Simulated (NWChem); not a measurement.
Species: C2H4AlF2N; SMILES of its parts CC#N.[F][AlH][F]

```xyz
10

Al     0.0081     1.4401     0.3792
H      0.0059     1.5676     1.9563
F      1.4208     1.7952    -0.4353
F     -1.3992     1.8054    -0.4402
C     -0.0059    -3.1693    -0.3121
C     -0.0020    -1.7312    -0.0905
N      0.0012    -0.5916     0.0843
H     -0.9451    -3.4667    -0.7887
H      0.0940    -3.6919     0.6442
H      0.8303    -3.4447    -0.9621
```
Atoms are numbered in this order, from 1.

Level: B3LYP/6-31G* (spherical d) (NWChem), optimised geometry, unscaled harmonic frequencies. 

| frequency (cm⁻¹) | IR intensity (km/mol) |
|---|---|
| 59 | 0.0 |
| 64 | 1.5 |
| 76 | 1.7 |
| 196 | 1.1 |
| 201 | 10.1 |
| 286 | 22.8 |
| 325 | 62.6 |
| 413 | 0.4 |
| 415 | 28.2 |
| 628 | 313.5 |
| 708 | 92.3 |
| 769 | 90.2 |
| 909 | 176.9 |
| 962 | 11.1 |
| 1072 | 6.2 |
| 1073 | 5.8 |
| 1434 | 4.9 |
| 1488 | 14.1 |
| 1488 | 14.4 |
| 1967 | 182.4 |
| 2432 | 78.5 |
| 3073 | 1.1 |
| 3154 | 0.9 |
| 3154 | 1.1 |

```
Quantity                                                                            Value
-----------------------------------------------------------------------  ----------------
zero-point energy                                                           37.6 kcal/mol
thermal correction to the enthalpy at 298.15 K (with zero-point energy)     43.4 kcal/mol
heat capacity Cv                                                         26.0 cal/(mol K)
entropy at 298.15 K and 1 atm (symmetry number 1)                        91.0 cal/(mol K)
dipole moment                                                                      9.06 D
```

Rigid rotor and harmonic oscillator; modes under 100 cm⁻¹ make the entropy uncertain.
